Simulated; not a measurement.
Reactions of C$_{2}$H$_{9}$BSSi, SMILES `BCS[SiH2]C`.

Computed with an electronic-structure code on PBE0-D4/def2-TZVP structures; ΔE is electronic, products minus reactants. CBS: MP2 limit from def2 TZ/QZ plus the TZ coupled-cluster correction, frozen cores. This one scheme is used for every species, atoms too. For atomizations the MP2-based limit and the directly extrapolated one differ by several kJ/mol either way, and by 10 to 25 for some Ge, Se and Sn compounds, so smaller differences from it don't rank the levels. Functionals use def2-TZVPP. No spin–orbit coupling; open shells (•) take unrestricted orbitals. Spin–orbit coupling would lower the free atoms: a little for B, C, S, Si. Each species was taken in one conformer, which may not be the lowest. Close contacts that the SMILES don't draw, and that count in the energies: S···B 2.08 Å in `B[Si](C)(C)S`.

| reaction | B2PLYP (kJ/mol) | ωB97X-V (kJ/mol) | PBE-D4 (kJ/mol) | PBE0-D4 (kJ/mol) | CCSD(T)/CBS(def2) (kJ/mol) |
| --- | --- | --- | --- | --- | --- |
| `BCS[SiH2]C` → B• + 2 C• + 9 H• + S• + Si• | 4857 | 4937 | 4957 | 4924 | 4906 |
| `BCS[SiH2]C` + `FC[SiH2][SiH2]F` → `C[SiH2][SiH2][SiH2]F` + `BCSCF` | 57 | 53 | 42 | 47 | 57 |
| `BCS[SiH2]C` + `S[SiH](Cl)Cl` → `C[SiH2]S[SiH](Cl)Cl` + `BCS` | -7 | -11 | -12 | -12 | -11 |
| `BCS[SiH2]C` + CH₄ → `CCS[SiH2]C` + BH₃ | 56 | 53 | 61 | 58 | 53 |
| `BCS[SiH2]C` → `BCS` + `C[SiH]` | 289 | 305 | 297 | 308 | 298 |
| `BCS[SiH2]C` + `C[CH2][Al]([CH3])[CH3]` → `[BH2][Al]([CH3])[CH2]C` + `CCS[SiH2]C` | 78 | 74 | 73 | 73 | 74 |
| `BCS[SiH2]C` → `CB[SiH2]SC` | 14 | 13 | 3 | 7 | 15 |
| `BCS[SiH2]C` → `B[Si](C)(C)S` | -50 | -51 | -82 | -72 | -54 |
| `BCS[SiH2]C` → `CBS[SiH2]C` | -157 | -152 | -160 | -159 | -156 |
| `BCS[SiH2]C` + `CC(=O)O` → `C[SiH2]OC(C)=O` + `BCS` | -29 | -26 | -11 | -14 | -25 |

Largest T1 diagnostic: 0.015, for `CC(=O)O`.

Wall times of runs on species here (4 to 16 atoms): PBE-D4/def2-TZVPP single point (18 runs), 0.3 to 4.4 s each on 2 to 4 threads, plus one NVIDIA H100 GPU for 4 of the runs; PBE0-D4/def2-TZVP vibrational analysis (12 runs), 1.7 s to 4.8 min each on 2 to 4 threads. They ran on various AMD EPYC, Arm Neoverse and Intel Xeon processors (where recorded). Some hosts and some GPUs were shared, so the times are rough. The program was a development build.
